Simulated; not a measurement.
# Abstraction of H: C2H8Si2 + C2H7Ge → C2H7Si2 + C2H8Ge

Species: C2H8Si2 `[SiH3]/C=C/[SiH3]`, singlet; C2H7Ge `[CH2][CH2][GeH3]`, doublet; C2H7Si2 `[SiH2]/C=C/[SiH3]`, doublet; C2H8Ge (ethylgermane) `C[CH2][GeH3]`, singlet. A radical takes H: the energy is the difference in strength between the Si–H bond broken and the C–H bond made.

Shapes, held fixed at every level: PBE0-D4/def2-TZVP. Flexible molecules stand in one conformer, not always the lowest. Programs: an electronic-structure code. The zero-point and thermal change to 298 K, harmonic and unscaled (PBE0-D4/def2-TZVP), is +11.9 kJ/mol.

Task: Estimate ΔH(298 K) of this reaction.

Result: B2PLYP/def2-TZVPP gives ΔH(298 K) = -33.3 kJ/mol; the levels span -56.7 to -17.4. The median of the levels is -33.3. No measured value is set beside it here. Spin contamination: C2H7Si2 (⟨S²⟩ up to 0.91). Open shells run unrestricted. Relativity is left out for Ge. Outer-core shells of Ge are correlated, in sets that cover them unevenly. Core time is wall time times threads, on shared x86 and Arm servers, and rough.

| level | kind | ΔH(298 K) (kJ/mol) | core time (sum over the molecules) |
| --- | --- | --- | --- |
| HF/def2-SVP | Hartree–Fock | -23.7 | – |
| HF/def2-TZVPP | Hartree–Fock | -17.4 | – |
| SPW92/def2-TZVPP | LDA | -56.7 | 19 s |
| B3LYP-D4/def2-TZVPP | global hybrid | -34.5 | 62 s |
| BHLYP-D4/def2-TZVPP | global hybrid | -27.6 | 58 s |
| PBE0-D4/def2-TZVPP | global hybrid | -41.9 | 50 s |
| B2PLYP/def2-TZVPP | double hybrid | -33.3 | 82 s |

Run times: 32 timed runs behind this (inputs of 10 to 12 atoms) took 0.9 s to 18 min of wall time each (median 5.5 s), on 2 to 4 threads of AMD EPYC 7R13 or Arm Neoverse V2 (where recorded), plus one NVIDIA H100 GPU for 2 of the runs. Some hosts and some GPUs were shared with other jobs. The program was a development build.
